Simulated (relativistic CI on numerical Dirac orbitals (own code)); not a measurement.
# Line list: Electric-dipole lines, Lv⁹⁷⁺

These numbers are calculated, not measured: Dirac-Coulomb-Breit CI, KLI orbitals optimised for each configuration, model QED (radiative potential, 1s self-energy scaled to tabulated hydrogen-like ionisation energies up to Z = 110 and extrapolated), unscaled Slater integrals (own radial code, finite nucleus).

Configuration list (outside the closed core [Ne]): 3s2 3p6 3d, 3s2 3p5 3d2, 3s 3p6 3d2, 3s2 3p6 4s, 3s2 3p6 4p, 3s2 3p6 4d, 3s2 3p5 3d 4s, 3s2 3p6 4f, 3s2 3p5 3d 4p, 3s2 3p5 3d 4d, 3s2 3p6 5s, 3s2 3p5 3d 4f, 3s2 3p6 5p, 3s 3p6 3d 4s, 3s2 3p6 5d, 3s2 3p6 5f, 3s2 3p6 5g, 3s 3p6 3d 4p, 3s 3p6 4s2, 3s2 3p5 3d 5s, 3s2 3p6 6s, 3p6 3d3, 3p5 3d4, 3p5 3d3 4s, 3p6 3d2 4s, 3p5 3d2 4s2. Double excitations out of closed p, d and f shells are left out; levels of such configurations are missing from the list, as are those of other unlisted configurations, and high levels can miss mixing partners. These lack a partner that the ground configuration has and come out too high: 3s2 3p5 3d 4p, 3s2 3p5 3d 4d, 3s2 3p5 3d 4f, 3s2 3p5 3d 5s.

```
λ vac (Å)                      Lower                        Upper   A (s⁻¹)  log gf  S velocity/length
   1.5490      3s2 3p6 3d 2D_3/2 [1]  3s2 3p5 3d 4d 2F°_5/2 [132]  1.13e+15    0.39               0.98
   1.6073      3s2 3p6 3d 2D_3/2 [1]     3s2 3p6 4f 2F°_5/2 [111]  1.51e+15    0.55               1.00
   1.6078    3s2 3p5 3d2 4D°_3/2 [2]   3s2 3p5 3d 4f 4G_5/2 [158]  1.17e+15    0.43               0.98
   1.6082    3s2 3p5 3d2 4F°_5/2 [4]   3s2 3p5 3d 4f 4G_7/2 [162]  1.92e+15    0.77               0.99
   1.6090    3s2 3p5 3d2 2G°_7/2 [5]   3s2 3p5 3d 4f 2H_9/2 [161]  2.37e+15    0.96               0.99
   1.6091    3s2 3p5 3d2 4G°_9/2 [9]  3s2 3p5 3d 4f 2H_11/2 [222]  1.14e+15    0.72               0.98
   1.6094    3s2 3p5 3d2 4D°_1/2 [3]   3s2 3p5 3d 4f 4F_3/2 [160]  1.53e+15    0.38               0.98
   1.6111   3s2 3p5 3d2 2G°_9/2 [18]  3s2 3p5 3d 4f 2H_11/2 [234]  1.57e+15    0.87               0.98
   1.6113  3s2 3p5 3d2 2H°_11/2 [11]  3s2 3p5 3d 4f 2I_13/2 [226]  1.62e+15    0.94               0.98
   1.6154    3s2 3p5 3d2 2P°_3/2 [6]   3s2 3p5 3d 4f 2D_5/2 [165]  1.41e+15    0.52               0.99
   1.7188  3s2 3p5 3d2 4G°_11/2 [23]  3s2 3p5 3d 4f 4H_13/2 [251]  1.51e+15    0.97               0.98
   1.7204   3s2 3p5 3d2 4F°_9/2 [25]  3s2 3p5 3d 4f 4G_11/2 [253]  2.44e+15    1.11               0.98
   1.7223      3s2 3p6 3d 2D_5/2 [7]     3s2 3p6 4f 2F°_7/2 [124]  1.50e+15    0.73               1.00
   1.7243    3s2 3p5 3d2 4G°_9/2 [9]  3s2 3p5 3d 4f 2H_11/2 [171]  1.28e+15    0.83               0.98
   1.7256   3s2 3p5 3d2 4F°_7/2 [10]   3s2 3p5 3d 4f 4F_9/2 [172]  1.15e+15    0.71               0.99
   1.7262    3s2 3p5 3d2 4D°_5/2 [8]   3s2 3p5 3d 4f 4D_7/2 [170]  1.34e+15    0.68               0.98
   1.7269  3s2 3p5 3d2 2H°_11/2 [11]  3s2 3p5 3d 4f 2I_13/2 [173]  1.34e+15    0.92               0.98
   1.7289   3s2 3p5 3d2 2G°_7/2 [16]   3s2 3p5 3d 4f 2H_9/2 [179]  1.16e+15    0.72               0.98
   1.7294   3s2 3p5 3d2 2G°_9/2 [18]  3s2 3p5 3d 4f 2H_11/2 [181]  1.25e+15    0.83               0.98
   2.9964      3s2 3p6 3d 2D_3/2 [1]     3s2 3p5 3d2 2D°_3/2 [34]  4.07e+14    0.34               0.95
```

Terms are leading LS components. Brackets give the number of a level in order of energy, since labels repeat. The list gives strong lines, with weight on those to low levels, among the lowest 400 of 905 levels, so that lines to higher ones, which can be the strongest, are missing. Levels whose partners in the same complex of configurations lie outside the list can be far off, and so can their lines. Rates are taken at the computed energies, electric ones in the length gauge. A velocity-to-length ratio far from 1 marks an uncertain rate.

At this charge energies of transitions that change n are usually good to better than 1 %, and those within a shell (Δn = 0) to a few per cent.

LS names give the leading component of a level, which can be under half, so a name can repeat, a term be missing and a line seem to break the LS rules.

Timing: the calculation behind this took 1.3 s of wall time on one thread of Intel Xeon 6975P-C (Granite Rapids). The host was shared with other jobs, which can slow a run.
